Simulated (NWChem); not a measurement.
```csv
,SMILES,formula,geometry optimised at
A,c1c(OC)[se]cc1,C5H6OSe,PBE0/def2-SVP
B,C#CB(C)C#C,C5H5B,PBE0/def2-SVP
C,[SiH3]C=C=CN,C3H7NSi,PBE0/def2-SVP
D,[OH][AlH][Cl],AlH2OCl,PBE0/def2-SVP
```

Q: Rank by dipole moment, lowest first, as NWChem gives it at N12/6-31G*. Flexible species stand in one conformer each, which need not be the lowest.

A: B (0.23 D), D (1.14 D), A (1.75 D), C (2.33 D)
